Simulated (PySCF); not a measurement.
## Correlation energy of C (carbon, neutral)

[He] 2s2 2p1 3s1, high-spin 3P determinant (an excited configuration). Computed with PySCF 2.14 in aug-cc-pVQZ (6s5p4d3f2g, 80 functions), with the non-relativistic Hamiltonian (point nucleus). Frozen: 1s2; 4 electrons correlated.

```
  level  correlation energy (mhartree)
   CCSD                         -86.50
    (T)                          -2.33
CCSD(T)                         -88.83
```

Diagnostics: T1 = 0.016, D1 = 0.0401, largest double amplitude 0.125.

The outer electron is Rydberg-like, and this basis confines it to a smaller radius and binds it less than a complete one would.

Cost of the coupled-cluster step: roughly 17 core-seconds, for 4 correlated electrons.
